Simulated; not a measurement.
C₃H₆F₄GeO₂, singlet: a pair in one relaxed arrangement.

in.yaml

```yaml
crystal:
  periodic: [false, false, false]
  atoms:
    - {symbol: C, position_ang: [0.726343, 1.758108, -0.856130]}
    - {symbol: O, position_ang: [0.201012, 0.480503, -0.486401]}
    - {symbol: C, position_ang: [-0.126130, -0.313373, -1.530169]}
    - {symbol: C, position_ang: [-0.668122, -1.632418, -1.081956]}
    - {symbol: O, position_ang: [0.015736, 0.033289, -2.668790]}
    - {symbol: H, position_ang: [1.633639, 1.635874, -1.447880]}
    - {symbol: H, position_ang: [-0.006230, 2.311280, -1.444065]}
    - {symbol: H, position_ang: [0.941019, 2.274319, 0.074693]}
    - {symbol: H, position_ang: [0.071541, -2.152241, -0.470886]}
    - {symbol: H, position_ang: [-0.915556, -2.229632, -1.955487]}
    - {symbol: H, position_ang: [-1.557344, -1.482115, -0.467627]}
    - {symbol: F, position_ang: [-1.617654, -0.226265, 1.768187]}
    - {symbol: Ge, position_ang: [-0.059710, -0.128692, 2.422777]}
    - {symbol: F, position_ang: [-0.201379, -0.460539, 4.079780]}
    - {symbol: F, position_ang: [0.977518, -1.298994, 1.774938]}
    - {symbol: F, position_ang: [0.585318, 1.430896, 2.289218]}
basis:
  gaussian: {orbitals: "def2-TZVPPD.json"}
hamiltonian: {xc: hse06, dispersion: d4}
```

The basis file named in the input lies beside it (Basis Set Exchange, JSON).

Command:

```bash
dft run in.yaml --threads 11 --pin off --events-out ev --progress --plain --max-ram 110592MiB --backend cuda --devices 0, --max-vram 75GiB
```

The run's output:

```
Functional definition: HSE06
  name "HSE06"
  cite "Heyd, Scuseria & Ernzerhof, J. Chem. Phys. 118, 8207 (2003) doi:10.1063/1.1564060"
  cite "Krukau, Vydrov, Izmaylov & Scuseria, J. Chem. Phys. 125, 224106 (2006) doi:10.1063/1.2404663"
  cite "Heyd & Scuseria, J. Chem. Phys. 120, 7274 (2004) doi:10.1063/1.1668634"
  cite "Ernzerhof & Perdew, J. Chem. Phys. 109, 3313 (1998) doi:10.1063/1.476928"
  cite "Perdew, Burke & Ernzerhof, Phys. Rev. Lett. 77, 3865 (1996) doi:10.1103/PhysRevLett.77.3865"
  parent pbe
  parameter a = 0.25
  parameter omega = 0.11/bohr
  # The whole range is PBE's own exchange, as in plane waves. The composition of these papers is wPBEh.
  exchange = pbe_x - a*pbe_x_sr(omega) + a*exact_x_sr(omega)
  correlation = pbe_c
2458 factors; their error is unknown
166 factors; integrals over basis functions are off by at most 2.4e-6 eV
mean field evaluation 1: about -74661.0615 eV, gradient 9.1e1 eV
mean field evaluation 2: about -74646.6223 eV, gradient 1.4e2 eV
mean field evaluation 4: about -74674.4162 eV, gradient 7.8e0 eV
mean field evaluation 8: about -74674.5166 eV, gradient 3.7e-1 eV
mean field evaluation 16: about -74674.7724 eV, gradient 3.8e-4 eV
mean field -74674.77241416 eV, -2744.2472698418 hartree, gradient 7.0e-5 eV, S^2 0.000000; 0 other end points of the search recorded, 0 dependent functions left out
reference -74674.77249107 eV, -2744.2472726682 hartree; 54, 54 occupied and 453, 453 virtual orbitals, 2458 factors
Total energy: -74675.07794515 eV, -2744.2584978986 hartree
```

Hardware: 11 CPU threads of an AMD EPYC 7R13 and one NVIDIA H100, shared host. Wall time 2.8 s; peak host memory 1.3 GiB.
